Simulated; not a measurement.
Values are calculated unless marked as measured or tabulated.
Cm+, configuration [Rn] 5f7 7s2 (the NIST ground configuration). Code: a radial shooting solver on a logarithmic mesh with Libxc functionals. Model: scalar-relativistic Kohn-Sham, TASK exchange with Perdew-Wang LDA correlation, spin-polarised, spherical densities, finite nucleus; open shells are filled with parallel spins first (spin-orbit coupling, left out, can overturn this in heavy ions); meta-GGA in the generalised Kohn-Sham scheme; Fermi nuclear charge, rms radius 5.8153 fm.

Unscreened Slater integrals over Kohn-Sham orbitals (eV). They are taken over the spin-up orbitals.

\begin{tabular}{lr}
integral & value \\ \hline
F0(7s,7s) & 7.0280 \\
F0(7s,5f) & 8.9023 \\
G3(7s,5f) & 0.50516 \\
F0(7s,6p) & 8.6014 \\
G1(7s,6p) & 0.83104 \\
F0(7s,6s) & 8.8006 \\
G0(7s,6s) & 0.36327 \\
F0(5f,5f) & 20.929 \\
F2(5f,5f) & 10.397 \\
F4(5f,5f) & 6.7828 \\
F6(5f,5f) & 4.9766 \\
F0(5f,6p) & 16.779 \\
F2(5f,6p) & 7.4671 \\
G2(5f,6p) & 4.8933 \\
G4(5f,6p) & 3.6281 \\
F0(5f,6s) & 19.210 \\
G3(5f,6s) & 6.0397 \\
F0(6p,6p) & 14.887 \\
F2(6p,6p) & 8.1070 \\
F0(6p,6s) & 16.238 \\
G1(6p,6s) & 10.075 \\
F0(6s,6s) & 18.226 \\
\end{tabular}

Derived for the open shells (J is the average intra-shell exchange parameter used in DFT+U). 5f: F4/F2 = 0.652, F6/F2 = 0.479, J = (286 F2 + 195 F4 + 250 F6)/6435 = 0.8610 eV.

Cost: the calculation behind this took 0.37 s (wall time) on one thread (processor not recorded).
